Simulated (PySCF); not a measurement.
Two species compared at the same levels of theory.

First species: C5H11PSi.
Cartesian coordinates in Å at the GFN2-xTB level; atoms count from 1:
```
atom  x, y, z in Å
C1     2.9327   -1.5012   -0.8536
C2     1.7645   -0.6481   -0.8401
C3     0.7959    0.0650   -0.7609
P4    -0.6246    1.0964   -0.8619
C5     0.0905    2.6162   -0.0667
Si6   -1.7275    0.2701    0.9160
C7    -2.3624   -1.4516    0.4390
H8     2.7049   -2.4539   -0.3748
H9     3.7508   -1.0233   -0.3144
H10    3.2493   -1.6887   -1.8799
H11    0.6227    2.3744    0.8507
H12    0.7789    3.0920   -0.7639
H13   -0.7193    3.3095    0.1526
H14   -0.9357    0.1791    2.1537
H15   -2.8496    1.1859    1.1734
H16   -3.0021   -1.4026   -0.4370
H17   -1.5398   -2.1222    0.2091
H18   -2.9378   -1.8907    1.2469
```

Second species: C₇H₈S.
SMILES: `CSC1=CC=CC=C1`

Levels: B3LYP/def2-SVPD for dipole moment, HOMO energy, LUMO energy, HOMO–LUMO gap, static isotropic polarisability and electronic spatial extent ⟨r²⟩ about the centre of nuclear charge; TDDFT B3LYP/def2-SVPD for lowest singlet excitation; TDA B3LYP/def2-SVPD for lowest triplet excitation (Tamm–Dancoff); GFN2-xTB for rotational constant A and rotational constant C. Geometries: GFN2-xTB. Each species is one conformer at its optimised geometry, gas phase, non-relativistic unless stated; the electronic structure was computed with PySCF and density fitting.

The conformers computed, where there is a choice (atom-mapped SMILES and torsion angles):
- `[CH3:1][C:2]#[C:3][P:4]([CH3:5])[SiH2:6][CH3:7]`: C3–P4–Si6–C7 -72°
- `[CH3:1][S:2][c:3]1[cH:4][cH:5][cH:6][cH:7][cH:8]1`: C1–S2–C3–C4 179°

Values for the first species:

| Property | Result |
| --- | --- |
| Dipole moment | 1.37 D |
| HOMO energy | -6.11 eV |
| LUMO energy | -0.26 eV |
| HOMO–LUMO gap | 5.85 eV |
| Lowest singlet excitation | 4.86 eV |
| Lowest triplet excitation (Tamm–Dancoff) | 4.41 eV |
| Static isotropic polarisability | 119.0 au |
| Electronic spatial extent ⟨r²⟩ about the centre of nuclear charge | 1542 bohr² |
| Rotational constant A | 2.050 GHz |
| Rotational constant C | 0.801 GHz |

(1) Estimate the same properties for the second species, and the change in each.

Answers

(1) 
```json
{"property": "dipole moment", "first": "1.37 D", "second": "1.36 D", "second less first": "-0.01 D"}
{"property": "HOMO energy", "first": "-6.11 eV", "second": "-5.87 eV", "second less first": "+0.24 eV"}
{"property": "LUMO energy", "first": "-0.26 eV", "second": "-0.52 eV", "second less first": "-0.26 eV"}
{"property": "HOMO–LUMO gap", "first": "5.85 eV", "second": "5.35 eV", "second less first": "-0.50 eV"}
{"property": "lowest singlet excitation", "first": "4.86 eV", "second": "4.59 eV", "second less first": "-0.27 eV"}
{"property": "lowest triplet excitation (Tamm–Dancoff)", "first": "4.41 eV", "second": "3.79 eV", "second less first": "-0.62 eV"}
{"property": "static isotropic polarisability", "first": "119.0 au", "second": "103.8 au", "second less first": "-15.2 au"}
{"property": "electronic spatial extent ⟨r²⟩ about the centre of nuclear charge", "first": "1542 bohr²", "second": "1233 bohr²", "second less first": "-309 bohr²"}
{"property": "rotational constant A", "first": "2.050 GHz", "second": "4.277 GHz", "second less first": "+2.227 GHz"}
{"property": "rotational constant C", "first": "0.801 GHz", "second": "0.927 GHz", "second less first": "+0.126 GHz"}
```

On the first: S1 lies 0.99 eV below the HOMO–LUMO gap; its leading configuration is HOMO→LUMO, weight 0.89. The polarisability is 17.63 Å³ as a volume (1 au = 0.148185 Å³), or 1.70 au for each of the 70 electrons. GFN2-xTB frequencies show an imaginary mode (36i cm⁻¹), so this geometry is no minimum at that level.

On the second: A dipole of 1.36 D is allowed in Cs, and pure rotational transitions are dipole-allowed. S1 lies 0.76 eV below the HOMO–LUMO gap; its leading configuration is HOMO→LUMO, weight 0.88.

Of two timed runs behind this (TDDFT B3LYP/def2-SVPD; inputs of 16 to 18 atoms), the shorter took 35 s of wall time and the longer 1.8 min, on one thread (processor not recorded).
